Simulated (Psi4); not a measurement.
CH3BO, charge -1, doublet, at a GFN2-xTB geometry (a state made from the parent by changing its charge; the spin is typed, not shown lowest) (a gas-phase anion, which may not be bound at this level), atoms displaced at random by about 0.05 Å a coordinate. Base run: PBE0/3-21G run with Psi4.

Here is a job for Psi4.
```
memory 2 GB

molecule {
-1 2
  B    -1.19981755   -0.08734642   -0.45876641
  H    -1.78175842   -0.55188285    0.63830060
  H    -1.63315304    0.92607780   -0.70431803
  H    -1.51086004   -0.92790558   -1.39795533
  O     1.07541451    0.16613856    0.62310756
  C     0.37331687   -0.00073463   -0.24336154
}

set basis 3-21g
set reference uks

optimize('pbe0')
print_variables()
```

The base run was repeated with changes; each row names its change, and settings that it needs were set with it.

```json
[
 {"change": "base", "ΔE vs base (kcal/mol)": "0.000", "optimiser steps": "12", "core-seconds (rough)": "50"},
 {"change": "g_convergence = gau", "ΔE vs base (kcal/mol)": "0.000", "optimiser steps": "14", "core-seconds (rough)": "70"},
 {"change": "g_convergence = gau_loose", "ΔE vs base (kcal/mol)": "0.000", "optimiser steps": "13", "core-seconds (rough)": "60"},
 {"change": "hess_update = none", "ΔE vs base (kcal/mol)": "0.005", "optimiser steps": "18", "core-seconds (rough)": "100"},
 {"change": "opt_coordinates = cartesian", "ΔE vs base (kcal/mol)": "0.000", "optimiser steps": "27", "core-seconds (rough)": "100"},
 {"change": "hess_update = bofill", "ΔE vs base (kcal/mol)": "0.000", "optimiser steps": "15", "core-seconds (rough)": "80"},
 {"change": "intrafrag_hess = simple", "ΔE vs base (kcal/mol)": "0.000", "optimiser steps": "17", "core-seconds (rough)": "90"}
]
```

Open shells are given as the SCF converged; they aren't shown to be the lowest states, and a large step between rows can be another state.

A gas-phase anion may not be bound at this level; its values then depend on the basis.
